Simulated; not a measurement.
Neutral flerovium inside a hard spherical wall (all orbitals vanish at R), configuration held at [Rn] 5f14 6d10 7s2 7p2 and not refilled when levels cross. Calculated with a radial shooting solver on a logarithmic mesh with Libxc functionals: scalar-relativistic Kohn-Sham, LDA (Slater exchange, VWN5 correlation), spin-polarised, spherical densities, point nucleus; open shells are filled with parallel spins first (spin-orbit coupling, left out, can overturn this in heavy ions). Eigenvalues in eV for spin up, with the zero of energy where the potential of the charges vanishes at infinity; a dash marks a level that is unbound or too diffuse for the functional's potential to be trusted. A positive occupied level is held by the wall or, in an anion where self-interaction has pushed it up, behind a barrier. The pressure on the wall is -dE/dV.

R (bohr)  E (hartree)  kinetic (hartree)    e(6p)    e(6d)    e(7s)   e(7p)  e(7d, empty)  e(6f, empty)  pressure (GPa)
free      -49411.5641          68150.374  -77.585  -17.252  -16.227  -3.772             -             -               0
12        -49411.5639          68150.377  -77.570  -17.237  -16.213  -3.759         1.149         3.132         0.00227
10        -49411.5630          68150.384  -77.500  -17.169  -16.151  -3.701         1.716         4.265          0.0252
8         -49411.5561          68150.428  -77.190  -16.869  -15.881  -3.413         3.106         6.369           0.291
7         -49411.5424          68150.505  -76.791  -16.488  -15.544  -2.988         4.589         8.154            1.04
5         -49411.3814          68151.303  -74.482  -14.343  -13.620   0.235        12.882        15.273            20.1
4         -49410.9008          68153.705  -70.562  -10.790  -10.021   6.759        26.168        23.677             138
3.5       -49410.1532          68157.326  -66.230   -6.795   -5.464  14.679        40.274        31.517             430
3         -49408.2594          68166.031  -58.295    0.954    4.382  31.042        66.406        45.140            1550
2.5       -49402.8617          68189.170  -43.140   17.488   28.200  68.454        119.52        71.835            6740
1.5       -49307.7496          68540.218   92.194   192.37   328.01  461.84        585.08        310.94          327000

Timing: 11 timed runs behind this took 0.41 to 0.5 s of wall time each (median 0.43 s), on one thread (processor not recorded).
